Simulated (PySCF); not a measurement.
Isomers of C2H8Si2. All species are isolated molecules in the gas phase. One relaxed conformer stands for each flexible species; it need not be the lowest. Strings in code marks are SMILES.

The numbers are results of B3LYP-D3(BJ)/def2-TZVP in PySCF, not measurements. All candidates: neutral, multiplicity 1. B3LYP has the VWN-RPA correlation part, as in Gaussian. 

The LUMO is -1.52 eV, the HOMO comes out as -5.26 eV and the HOMO–LUMO gap comes out as 3.75 eV.

### Question
Name which member has these values.
(A) `C/[SiH]=[SiH]/C`
(B) `[SiH3]/C=C\[SiH3]`
(C) `C/[SiH]=C\[SiH3]`
(D) `C1C[SiH2][SiH2]1`

### Answer
A, `C/[SiH]=[SiH]/C`. The others give `C/[SiH]=C\[SiH3]`: -1.29 eV, -6.32 eV, 5.04 eV; `C1C[SiH2][SiH2]1`: -0.13 eV, -7.24 eV, 7.10 eV; `[SiH3]/C=C\[SiH3]`: -1.31 eV, -7.76 eV, 6.45 eV
